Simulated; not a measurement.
Cu(en)2 (C4H16CuN4), SMILES C1C[NH2]->[Cu+2]2(<-[NH2]1)<-[NH2]CC[NH2]->2 (connectivity only; charge and spin as stated), charge +2, multiplicity 2. Atoms are numbered in the order given.

```xyz
25

Cu     0.0000     0.0000     0.0010
C     -0.6724    -2.7890     0.3479
C      0.6718    -2.7890    -0.3465
N      1.3715    -1.5212     0.0100
N     -1.3718    -1.5209    -0.0081
H     -1.2696    -3.6703     0.0634
H     -0.5516    -2.8139     1.4432
H      1.2687    -3.6706    -0.0624
H      0.5509    -2.8134    -1.4419
H      1.7699    -1.6016     0.9546
H      2.1782    -1.3755    -0.6071
H     -1.7705    -1.6009    -0.9527
H     -2.1784    -1.3752     0.6092
C     -0.6718     2.7890    -0.3465
C      0.6724     2.7890     0.3479
N      1.3718     1.5209    -0.0081
N     -1.3715     1.5212     0.0100
H     -1.2687     3.6706    -0.0624
H     -0.5509     2.8134    -1.4419
H      1.2696     3.6703     0.0634
H      0.5516     2.8139     1.4432
H      1.7705     1.6009    -0.9527
H      2.1784     1.3752     0.6092
H     -1.7699     1.6016     0.9546
H     -2.1782     1.3755    -0.6071
```
Charge +2, spin multiplicity 2.

Geometry: r2SCAN-D4/def2-SVP. The multiplicity is an assumed one; no other spin state was optimised. The isomer is the one that the SMILES or the coordinates give; other isomers of the formula were not compared. Other conformers were not sampled.

Two levels are set side by side: PBE-D3(BJ)/def2-SVP and r2SCAN-D4/def2-SVP. Each level has its own optimised geometry; the coordinates shown are those of the second. Differences are taken from unrounded values.

```
quantity              r2SCAN-D4
--------------------  ---------
mean bond length (Å)      1.316
bond Cu1–N4 (Å)           2.048
bond Cu1–N5 (Å)           2.048
bond Cu1–N16 (Å)          2.048
bond Cu1–N17 (Å)          2.048
bond C2–C3 (Å)            1.513
bond C2–N5 (Å)            1.491
bond C3–N4 (Å)            1.491
bond C14–C15 (Å)          1.513
bond C14–N17 (Å)          1.491
bond C15–N16 (Å)          1.491
bond C2–H6 (Å)            1.102
bond C2–H7 (Å)            1.102
bond C3–H8 (Å)            1.102
bond C3–H9 (Å)            1.102
bond N4–H10 (Å)           1.028
bond N4–H11 (Å)           1.026
```

What does PBE-D3(BJ) give, and how far is it from r2SCAN-D4? (Estimate from the structure and the level; the computed values follow.)


```csv
quantity,PBE-D3(BJ),PBE-D3(BJ) minus r2SCAN-D4
mean bond length (Å),1.325,0.009
bond Cu1–N4 (Å),2.071,0.022
bond Cu1–N5 (Å),2.071,0.022
bond Cu1–N16 (Å),2.071,0.022
bond Cu1–N17 (Å),2.071,0.022
bond C2–C3 (Å),1.519,0.006
bond C2–N5 (Å),1.494,0.003
bond C3–N4 (Å),1.494,0.003
bond C14–C15 (Å),1.519,0.006
bond C14–N17 (Å),1.494,0.003
bond C15–N16 (Å),1.494,0.003
bond C2–H6 (Å),1.110,0.008
bond C2–H7 (Å),1.110,0.007
bond C3–H8 (Å),1.110,0.008
bond C3–H9 (Å),1.110,0.007
bond N4–H10 (Å),1.035,0.007
bond N4–H11 (Å),1.033,0.007
```

Here PBE gives about what the other level gives.
